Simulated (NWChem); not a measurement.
|  | SMILES | formula | geometry optimised at |
|---|---|---|---|
| A | CCCCC#N | C5H9N | PBE0/def2-SVP |
| B | [SiH2]1CN[Si@@H]([SiH2]1)C | C2H11NSi3 | PBE-D3(BJ)/def2-SVP |
| C | [Ta]([F])([CH3])([CH3])([CH3])[CH3] | C4H12FTa | PBE0/def2-SVP |
| D | [NH2][Al]([Cl])[Cl] | AlNH2Cl2 | PBE0/def2-SVP |

Task: Rank by dipole moment, lowest first, as NWChem gives it at B3LYP/def2-SVP; def2 core potentials past Kr. Flexible species stand in one conformer each, which need not be the lowest.

Result: C (0.57 D), B (1.50 D), D (2.55 D), A (4.05 D)
